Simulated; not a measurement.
`BB(C)CC` + `C[O][Mg][OH]` → `C[O][Mg][O]C` + `BB(C)C`  (substitution at a C–C bond)

Calculated with an electronic-structure code (gas phase, PBE0-D4/def2-TZVP geometries, no zero-point term in ΔE). CCSD(T)/CBS adds triple-zeta CCSD(T) − MP2 to the extrapolated MP2 energy (def2 sets, frozen cores). DFT in def2-TZVPP. For Mg outer-core shells are correlated without core-valence functions, which leaves a few kJ/mol of doubt a bond. One conformer a species, not always the lowest.

`BB(C)CC`:

```xyz
15

B    -0.502   -1.757    0.226
B     0.434   -0.427   -0.075
C     1.998   -0.571   -0.206
C    -0.187    1.009   -0.242
C    -1.616    1.241    0.235
H    -0.710   -2.166    1.337
H    -1.012   -2.393   -0.657
H     2.451    0.217   -0.815
H     2.359   -1.543   -0.549
H     2.392   -0.440    0.813
H     0.495    1.760    0.177
H    -0.125    1.178   -1.331
H    -1.700    1.097    1.315
H    -1.968    2.252    0.012
H    -2.311    0.542   -0.241
```

`C[O][Mg][OH]`:

```xyz
8

C     1.156    0.379   -1.251
O     0.236    0.081   -0.272
Mg   -0.948   -0.298    0.969
O    -2.196   -0.672    2.161
H     0.677    0.535   -2.228
H     1.892   -0.428   -1.378
H     1.718    1.295   -1.017
H    -2.536   -0.891    3.017
```

`C[O][Mg][O]C`:

Cartesian coordinates in Å:
```
C -0.471 -2.454 1.888
O -0.265 -1.376 1.059
Mg 0.000 0.000 0.000
O 0.264 1.376 -1.059
C 0.471 2.454 -1.888
H -1.515 -2.513 2.229
H -0.242 -3.405 1.386
H 0.160 -2.404 2.788
H 1.187 3.169 -1.457
H -0.460 3.007 -2.080
H 0.871 2.146 -2.865
```

`BB(C)C`:

Cartesian coordinates in Å:
```
B -0.842 -1.383 0.750
B -0.062 -0.102 0.055
C 1.448 0.201 0.379
C -0.807 0.852 -0.951
H -1.371 -1.306 1.826
H -0.919 -2.456 0.214
H 2.042 -0.640 0.740
H 1.426 0.939 1.195
H 1.972 0.685 -0.451
H -0.576 0.455 -1.951
H -0.416 1.874 -0.935
H -1.895 0.881 -0.873
```

| level | ΔE (kcal/mol) |
| --- | --- |
| PBE0 | 10.6 |
| CCSD(T)/def2-TZVPP | 11.6 |
| MP2/def2-QZVPP | 13.2 |
| CCSD/CBS(def2) | 11.8 |

What does CCSD(T)/CBS give? (Best estimate.)

The calculation gave: +12.1 kcal/mol. The listed levels differ from it by -1.5, -0.5, 1.1, -0.3 kcal/mol.

Largest T1 diagnostic among the species: 0.011.

In def2-TZVPP, CCSD(T) changes the Hartree–Fock value by +3.4 kcal/mol (the triples alone add +0.3 kcal/mol) and MP2 changes it by +4.7 kcal/mol. The D4 term adds +1.1 kcal/mol with B3LYP and +0.6 kcal/mol with PBE0; it sums over pairs of atoms, weighted by their polarisabilities, and B3LYP, whose exchange is more repulsive, gets the larger term.

B3LYP here is the variant with VWN-RPA as its local correlation; programs differ in this.

CCSD(T)/CBS has its own doubt, a few kJ/mol and more with outer-core shells, so smaller differences from it don't rank the levels.

Wall times of runs on species here (8 to 15 atoms): PBE0-D4/def2-TZVPP single point (4 runs), 2 to 4.7 s each on 2 to 4 threads; CCSD(T)/def2-QZVPP single point, 6.5 s on one NVIDIA H100 GPU, with 2 threads; MP2/def2-QZVPP single point (3 runs), 16 to 55 s each on 2 to 4 threads; PBE0-D4/def2-TZVP relaxation (4 runs), 22 to 43 s each on 2 to 4 threads; PBE0-D4/def2-TZVP vibrational analysis (3 runs), 79 s to 2.4 min each on 2 to 4 threads; CCSD(T)/def2-TZVPP single point (4 runs), 2.1 s to 16 min each on 2 to 4 threads, plus one NVIDIA H100 GPU for one of the runs. They ran on various AMD EPYC and Arm Neoverse processors. The hosts and some GPUs were shared, and the program was a development build.
